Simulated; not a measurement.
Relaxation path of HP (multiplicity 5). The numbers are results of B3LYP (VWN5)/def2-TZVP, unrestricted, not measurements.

```xyz
2

P      0.7056    -0.0138     0.0264
H     -0.7056     0.0138    -0.0264
```
Charge 0, spin multiplicity 5.

Energy above the end point at the optimiser's evaluations (trial steps that it rejected included):

```
evaluation  kcal/mol
----------  --------
1              86.95
2              59.04
3              27.16
4              11.49
5               4.55
6               1.79
7               1.04
8               0.43
9               0.20
10              0.11
11              0.06
12              0.03
13              0.01
14              0.00
```

Distances along the way (Å):

```
evaluation  P1–H2
----------  -----
1            1.41
3            2.01
6            3.20
8            3.84
11           4.90
14           6.04
```

Outcome: it ends as separated P + H (closest contact P1···H2 6.0 Å); no bound minimum reached, the pieces drift apart (C∞v). Which piece holds the spin is not read from the run. Distances between the pieces and their soft modes are only loosely converged. At this level the state lies 76.7 kcal/mol above the end found at multiplicity 3. <S²> = 6.00.
